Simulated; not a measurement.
All-electron atom: Md+ in [Rn] 5f13 7p1 (not the ground configuration). All-electron calculation, scalar-relativistic Kohn-Sham, SCAN, spin-polarised, spherical densities, finite nucleus; open shells are filled with parallel spins first (spin-orbit coupling, left out, can overturn this in heavy ions); meta-GGA in the generalised Kohn-Sham scheme; Fermi nuclear charge, rms radius 5.89 fm (estimated from 0.836 A^(1/3) + 0.57 fm). Program: a radial shooting solver on a logarithmic mesh with Libxc functionals.

Normalised radial functions P(r) = r R(r), r in bohr:

```
   r/bohr * 6s down, o 5f up, + 7p up (the largest magnitude, 1.01, reaches the edge; | marks zero, & curves that meet)
 0.002559                             &   *
 0.003552                             &   *
 0.004931                             &   *
 0.006845                             &  *
 0.009502                             o+*
  0.01319                             &+
  0.01831                          *  o+
  0.02542                        *    o+
  0.03529                        *    o+
  0.04898                           * +o
    0.068                            +|  o *
  0.09439                           + |     o *
    0.131                            +| *        o
   0.1819                    *        |+             o
   0.2525                    *        | +          o
   0.3505                            +| o     *
   0.4866              o           +  |              *
   0.6755   o                      * +|
   0.9377  o *                        |   +
    1.302  *      o                   |     +
    1.807               *  o          |+
    2.509                       +o*   |
    3.482                +          o*|
    4.834               +            o*
    6.711                     +       &
    9.316                          +  &
    12.93                             &
```

6s down: eigenvalue -70.050 eV, 5 radial nodes at r = 0.0128, 0.0542, 0.140, 0.305, 0.650 bohr, <r> = 1.24 bohr, 90 % of the charge inside 1.77 bohr. 5f up: eigenvalue -14.637 eV, 1 radial node at r = 0.363 bohr, <r> = 1.08 bohr, 90 % of the charge inside 1.74 bohr. 7p up: eigenvalue -6.350 eV, 5 radial nodes at r = 0.0524, 0.148, 0.336, 0.735, 1.93 bohr, <r> = 4.81 bohr, 90 % of the charge inside 6.89 bohr.

The run behind this took 0.32 s (wall time) on one thread (processor not recorded).
